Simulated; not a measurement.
Diborane 1,1-di F (B2H4F2). Total charge 0; singlet. Geometry relaxed at PBE-D4/def2-TZVP.

| atom | x (Å) | y (Å) | z (Å) |
| --- | --- | --- | --- |
| B1 | -0.115 | -0.146 | -0.857 |
| F2 | -1.332 | -0.053 | -1.408 |
| F3 | 0.924 | -0.465 | -1.641 |
| H4 | 0.173 | 0.997 | -0.090 |
| B5 | 0.117 | 0.148 | 0.874 |
| H6 | 1.224 | 0.052 | 1.312 |
| H7 | -0.844 | 0.430 | 1.525 |
| H8 | -0.147 | -0.964 | 0.286 |

**Question.** Estimate the harmonic wavenumbers at RKS PBE-D4/def2-TZVP (unscaled). Is this a minimum?

**Answer.** 219, 440, 457, 561, 623, 678, 788, 938, 1098, 1111, 1148, 1339, 1515, 1584, 2147, 2173, 2570, 2674 cm⁻¹. Yes, no mode is imaginary beyond noise. Zero-point energy 132.0 kJ/mol. It took 23 s on 4 threads of Arm Neoverse V2 on a shared host.
